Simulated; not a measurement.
Results of a calculation; reference values are marked as such.
Q: Coherent X-ray form factor from a spherical all-electron density. Level of theory: scalar-relativistic Kohn-Sham, SCAN, spin-polarised, spherical densities, finite nucleus; meta-GGA in the generalised Kohn-Sham scheme; Fermi nuclear charge, rms radius of each element as measured or else 0.836 A^(1/3) + 0.57 fm (a radial shooting solver on a logarithmic mesh with Libxc functionals).

sin(theta)/lambda (1/angstrom)  f0 (electrons)
0.05                                   103.900
0.1                                    100.882
0.15                                    96.605
0.2                                     91.750
0.25                                    86.789
0.3                                     81.973
0.4                                     73.148
0.5                                     65.562
0.6                                     59.174
0.8                                     49.314
1                                       42.216
1.25                                    35.752
1.5                                     30.775
2                                       22.933

The species is in the configuration that NIST lists as its ground one. Which atom or ion scatters so?

A: The bohrium ion Bh2+, [Rn] 5f14 6d4 7s1. Extrapolating in s^2 from the first two rows gives f0(0) = 104.9, near the electron count 105; among species with that count, the fall with angle is slower the higher Z, and the table is that of Z = 107; from so few rows the species is fixed only to a neighbour or two.

Time and hardware: the run behind this needed 0.4 s on one thread (processor not recorded).
